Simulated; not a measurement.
A relaxation, step by step

C2H9AlO, singlet, PBE0-D4/def2-TZVP. Settings:

```yaml
hamiltonian: {xc: pbe0, dispersion: d4}
relax: {f_tol: 0.005, max_steps: 200}
```

Start, a step off a saddle point along its unstable mode:

```xyz
13
angstrom
Al -0.0266 0.0950 0.2545
O 1.9373 0.0792 0.3308
C -0.7563 -1.6409 0.7659
C -0.6102 1.1341 -1.3091
H 1.6745 0.6048 0.9274
H 0.4150 1.0487 1.5514
H 2.4351 0.5281 -0.3712
H -0.8530 -2.3569 -0.0528
H -0.1664 -2.1054 1.5615
H -1.7643 -1.4726 1.1717
H -0.0418 2.0616 -1.4343
H -0.5897 0.5930 -2.2573
H -1.6536 1.4314 -1.1385
```

| step | energy less the last (meV) | largest force component (eV/Å) |
| --- | --- | --- |
| 1 | 1105.1 | 8.826 |
| 2 | 198.1 | 0.860 |
| 3 | 139.9 | 0.639 |
| 4 | 77.6 | 0.847 |
| 5 (rejected trial) | 81.8 | 0.642 |
| 6 | 36.3 | 0.503 |
| 7 | 14.6 | 0.295 |
| 8 | 6.0 | 0.339 |
| 9 | 2.4 | 0.063 |
| 10 | 1.2 | 0.037 |
| 11 | 0.6 | 0.059 |
| 12 | 0.2 | 0.030 |
| 13 | 0.0 | 0.011 |
| 14 | 0.0 | 0.007 |
| 15 | 0.0 | 0.004 |

Step 2, positions (Å) and forces (eV/Å):

```
atom       x       y       z      Fx      Fy      Fz
 Al1  -0.033   0.122   0.291  -0.639   0.098  -0.043
  O2   1.970   0.036   0.242  -0.058  -0.860  -0.558
  C3  -0.756  -1.632   0.763   0.012   0.005  -0.012
  C4  -0.606   1.130  -1.299   0.025  -0.027   0.039
  H5   1.787   0.615   0.994   0.557   0.824   0.727
  H6   0.231   1.094   1.612   0.056  -0.153  -0.168
  H7   2.455   0.500  -0.446  -0.050   0.184   0.069
  H8  -0.847  -2.344  -0.061   0.029   0.016  -0.025
  H9  -0.167  -2.105   1.555  -0.007  -0.035   0.004
 H10  -1.765  -1.483   1.169   0.028  -0.027  -0.007
 H11  -0.039   2.057  -1.435   0.003   0.009  -0.019
 H12  -0.581   0.581  -2.244   0.029  -0.041   0.013
 H13  -1.649   1.431  -1.142   0.016   0.006  -0.021
```

Last step (15):

Al1  (-0.161, 0.249, 0.489)
O2  (1.854, 0.040, 0.186)
C3  (-0.772, -1.593, 0.781)
C4  (-0.584, 1.133, -1.226)
H5  (2.315, 0.541, 0.869)
H6  (0.033, 1.192, 1.782)
H7  (2.117, 0.406, -0.666)
H8  (-0.620, -2.226, -0.099)
H9  (-0.263, -2.072, 1.624)
H10  (-1.844, -1.619, 1.007)
H11  (-0.073, 2.093, -1.360)
H12  (-0.348, 0.505, -2.094)
H13  (-1.656, 1.348, -1.295)
(Å)

The run took about 39 s on 4 CPU threads of an Arm Neoverse V1 (shared host).
